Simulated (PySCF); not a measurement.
A series of related molecules.

All values: PBE0/pcSseg-1 (PySCF) at GFN2-xTB geometries, gas phase, one conformer each.

Question: Rank by dipole moment, lowest first.
A. `[CH3:1][CH2:2][C@@H:3]1[CH2:4][C@@H:5]([O:6][CH3:7])[Si@@H:8]1[NH2:9]` with C1–C2–C3–C4 179°, C4–C5–O6–C7 175°, C5–Si8–N9–H -166° and 57°, C2–C3–C4–C5 -108°, C3–C4–C5–O6 -133°, C4–C5–Si8–N9 122°, C2–C3–Si8–C5 107°
B. `[NH2:1][Si@@H:2]1[CH2:3][CH2:4][C@H:5]1[CH2:6][CH2:7][F:8]` with H–N1–Si2–C3 -94° and 46°, C4–C5–C6–C7 178°, C5–C6–C7–F8 -175°, N1–Si2–C3–C4 -121°, Si2–C3–C4–C5 14°, C3–C4–C5–C6 -137°, N1–Si2–C5–C4 133°
C. `[CH3:1][CH2:2][C@@H:3]1[CH2:4][C:5](=[O:6])[Si@H:7]1[NH2:8]` with C1–C2–C3–C4 -67°, C5–Si7–N8–H -101° and 39°, C2–C3–C4–C5 -137°, C3–C4–C5–O6 -159°, C4–C5–Si7–N8 -120°, C2–C3–Si7–C5 131°
D. `[CH3:1][CH2:2][Si@@H:3]1[CH2:4][CH2:5][Si@H:6]1[NH2:7]` with C1–C2–Si3–C4 168°, C5–Si6–N7–H 173° and -50°, C2–Si3–C4–C5 -132°, Si3–C4–C5–Si6 15°, C4–C5–Si6–N7 -126°, C2–Si3–Si6–C5 120°
E. `[CH3:1][SiH2:2][C@@H:3]1[CH2:4][CH2:5][Si@H:6]1[NH2:7]` with C1–Si2–C3–C4 177°, C5–Si6–N7–H 47° and -93°, Si2–C3–C4–C5 -138°, C3–C4–C5–Si6 13°, C4–C5–Si6–N7 -121°, Si2–C3–Si6–C5 131°
F. `[CH3:1][CH2:2][C@@H:3]1[CH2:4][CH2:5][Si@H:6]1[PH2:7]` with C1–C2–C3–C4 -68°, C5–Si6–P7–H 162° and 70°, C2–C3–C4–C5 -138°, C3–C4–C5–Si6 15°, C4–C5–Si6–P7 -132°, C2–C3–Si6–C5 132°

Answer: D (1.07 D), F (1.28 D), E (2.17 D), A (2.36 D), C (2.60 D), B (3.38 D).

Question: Rank by LUMO energy, highest first.
A. `CC[Si@@H]1CC[Si@H]1N`
B. `CC[C@@H]1CC[Si@H]1P`
C. `C[SiH2][C@@H]1CC[Si@H]1N`
D. `CC[C@@H]1C[C@@H](OC)[Si@@H]1N`
E. `CC[C@@H]1CC[C@@H]1N`
F. `N[Si@@H]1C(C[C@H]1CC)=O`

Answer: E (1.21 eV), C (0.92 eV), D (0.58 eV), B (0.34 eV), A (0.05 eV), F (-1.17 eV).

Question: Rank by the highest IAO charge on any atom, highest value first.
A. `C[SiH2][C@@H]1CC[Si@H]1N`
B. `CC[C@@H]1CC(=O)[Si@H]1N`
C. `CC[Si@@H]1CC[Si@H]1N`
D. `N[Si@@H]1CC[C@H]1CCF`
E. `CC[C@@H]1C[C@@H](OC)[Si@@H]1N`
F. `CC[C@@H]1CC[Si@H]1P`

Answer: A (+1.015 e), D (+0.995 e), E (+0.950 e), B (+0.926 e), C (+0.737 e), F (+0.680 e).

All values together:

```csv
SMILES,change,formula,μ (D),HOMO (eV),LUMO (eV),lowest IAO charge (e),highest IAO charge (e),lowest Hirshfeld charge (e),highest Hirshfeld charge (e)
CC[C@@H]1CC[Si@@H]1N,parent,C5H13NSi,1.30,-7.06,0.81,-0.836 (N),+0.994 (Si),-0.310 (N),+0.391 (Si)
N[Si@@H]1CC[C@H]1CCF,H on C replaced by F,C5H12FNSi,3.38,-7.09,0.71,-0.827 (N),+0.995 (Si),-0.315 (N),+0.393 (Si)
C[SiH2][C@@H]1CC[Si@H]1N,C replaced by Si,C4H13NSi2,2.17,-6.94,0.92,-0.827 (N),+1.015 (Si),-0.315 (N),+0.396 (Si)
CC[C@@H]1C[C@@H](OC)[Si@@H]1N,H on C replaced by OCH3,C6H15NOSi,2.36,-6.48,0.58,-0.835 (N),+0.950 (Si),-0.311 (N),+0.375 (Si)
CC[C@@H]1CC[C@@H]1N,Si replaced by C,C6H13N,1.17,-6.61,1.21,-0.576 (N),+0.243 (H),-0.225 (N),+0.109 (H)
C[C@@H]1CC[Si@@H]1N,terminal C group replaced by H,C4H11NSi,1.22,-6.86,0.94,-0.828 (N),+1.004 (Si),-0.315 (N),+0.393 (Si)
CC[Si@@H]1CC[Si@H]1N,C replaced by Si,C4H13NSi2,1.07,-6.75,0.05,-0.841 (N),+0.737 (Si),-0.323 (N),+0.299 (Si)
CC[C@@H]1CC[Si@H]1P,N replaced by P,C5H13PSi,1.28,-7.05,0.34,-0.534 (C),+0.680 (Si),-0.166 (C),+0.306 (Si)
N[Si@@H]1CC[C@@H]1C[SiH3],C replaced by Si,C4H13NSi2,0.95,-6.90,0.50,-0.827 (N),+1.000 (Si),-0.311 (N),+0.393 (Si)
CC[C@@H]1CC(=O)[Si@H]1N,CH2 replaced by C=O,C5H11NOSi,2.60,-6.14,-1.17,-0.819 (N),+0.926 (Si),-0.308 (N),+0.384 (Si)
```

Conformers: `[CH3:1][CH2:2][C@@H:3]1[CH2:4][CH2:5][Si@@H:6]1[NH2:7]` with C1–C2–C3–C4 180°, C5–Si6–N7–H -166° and 59°, C2–C3–C4–C5 -109°, C3–C4–C5–Si6 -11°, C4–C5–Si6–N7 121°, C2–C3–Si6–C5 108°; `[NH2:1][Si@@H:2]1[CH2:3][CH2:4][C@H:5]1[CH2:6][CH2:7][F:8]` with H–N1–Si2–C3 -94° and 46°, C4–C5–C6–C7 178°, C5–C6–C7–F8 -175°, N1–Si2–C3–C4 -121°, Si2–C3–C4–C5 14°, C3–C4–C5–C6 -137°, N1–Si2–C5–C4 133°; `[CH3:1][SiH2:2][C@@H:3]1[CH2:4][CH2:5][Si@H:6]1[NH2:7]` with C1–Si2–C3–C4 177°, C5–Si6–N7–H 47° and -93°, Si2–C3–C4–C5 -138°, C3–C4–C5–Si6 13°, C4–C5–Si6–N7 -121°, Si2–C3–Si6–C5 131°; `[CH3:1][CH2:2][C@@H:3]1[CH2:4][C@@H:5]([O:6][CH3:7])[Si@@H:8]1[NH2:9]` with C1–C2–C3–C4 179°, C4–C5–O6–C7 175°, C5–Si8–N9–H -166° and 57°, C2–C3–C4–C5 -108°, C3–C4–C5–O6 -133°, C4–C5–Si8–N9 122°, C2–C3–Si8–C5 107°; `[CH3:1][CH2:2][C@@H:3]1[CH2:4][CH2:5][C@@H:6]1[NH2:7]` with C1–C2–C3–C4 -174°, C5–C6–N7–H 66° and -175°, C2–C3–C4–C5 -132°, C3–C4–C5–C6 10°, C4–C5–C6–N7 105°, C2–C3–C6–C5 130°; `[CH3:1][C@@H:2]1[CH2:3][CH2:4][Si@@H:5]1[NH2:6]` with C4–Si5–N6–H 90° and -50°; `[CH3:1][CH2:2][Si@@H:3]1[CH2:4][CH2:5][Si@H:6]1[NH2:7]` with C1–C2–Si3–C4 168°, C5–Si6–N7–H 173° and -50°, C2–Si3–C4–C5 -132°, Si3–C4–C5–Si6 15°, C4–C5–Si6–N7 -126°, C2–Si3–Si6–C5 120°; `[CH3:1][CH2:2][C@@H:3]1[CH2:4][CH2:5][Si@H:6]1[PH2:7]` with C1–C2–C3–C4 -68°, C5–Si6–P7–H 162° and 70°, C2–C3–C4–C5 -138°, C3–C4–C5–Si6 15°, C4–C5–Si6–P7 -132°, C2–C3–Si6–C5 132°; `[NH2:1][Si@@H:2]1[CH2:3][CH2:4][C@@H:5]1[CH2:6][SiH3:7]` with H–N1–Si2–C3 178° and 39°, C4–C5–C6–Si7 180°; `[CH3:1][CH2:2][C@@H:3]1[CH2:4][C:5](=[O:6])[Si@H:7]1[NH2:8]` with C1–C2–C3–C4 -67°, C5–Si7–N8–H -101° and 39°, C2–C3–C4–C5 -137°, C3–C4–C5–O6 -159°, C4–C5–Si7–N8 -120°, C2–C3–Si7–C5 131°.

Q: Give the shifts from the parent, `CC[C@@H]1CC[Si@@H]1N`.

A: 
```tsv
SMILES	change in μ (D)	change in HOMO (eV)	change in LUMO (eV)
N[Si@@H]1CC[C@H]1CCF	+2.08	-0.03	-0.10
C[SiH2][C@@H]1CC[Si@H]1N	+0.87	+0.12	+0.11
CC[C@@H]1C[C@@H](OC)[Si@@H]1N	+1.06	+0.58	-0.23
CC[C@@H]1CC[C@@H]1N	-0.13	+0.45	+0.40
C[C@@H]1CC[Si@@H]1N	-0.08	+0.20	+0.13
CC[Si@@H]1CC[Si@H]1N	-0.23	+0.31	-0.76
CC[C@@H]1CC[Si@H]1P	-0.02	+0.01	-0.47
N[Si@@H]1CC[C@@H]1C[SiH3]	-0.35	+0.16	-0.31
CC[C@@H]1CC(=O)[Si@H]1N	+1.30	+0.92	-1.98
```

Time and hardware: 10 timed runs behind this (PBE0/pcSseg-1 NMR shielding; inputs of 17 to 24 atoms) took 51 s to 2.4 min of wall time each (median 73 s), on one thread of various Arm Neoverse and Intel Xeon processors. The hosts were shared with other jobs.
